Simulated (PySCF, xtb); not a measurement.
C4H6ClF, SMILES C[C@]1(F)C[C@H]1Cl.

Harmonic wavenumbers (cm⁻¹) from xtb 6.7.1 with GFN2-xTB at its own minimum, in rising order: 145, 152, 182, 318, 375, 410, 501, 679, 733, 878, 918, 953, 973, 1053, 1056, 1096, 1107, 1185, 1235, 1370, 1398, 1441, 1464, 1480, 3030, 3038, 3048, 3065, 3093, 3116.

Problem. What does PBE-D3(BJ)/def2-SVP run with PySCF give at its own minimum? (Estimate from the structure and the level; the computed values follow.)

Solution. 166, 176, 217, 317, 380, 425, 530, 665, 713, 808, 885, 921, 960, 993, 1045, 1062, 1080, 1197, 1262, 1314, 1358, 1397, 1401, 1437, 2977, 3063, 3067, 3083, 3102, 3169. Paired by order, the mean absolute difference is 30 cm⁻¹ and the zero-point energies are 56.5 and 56.0 kcal/mol.
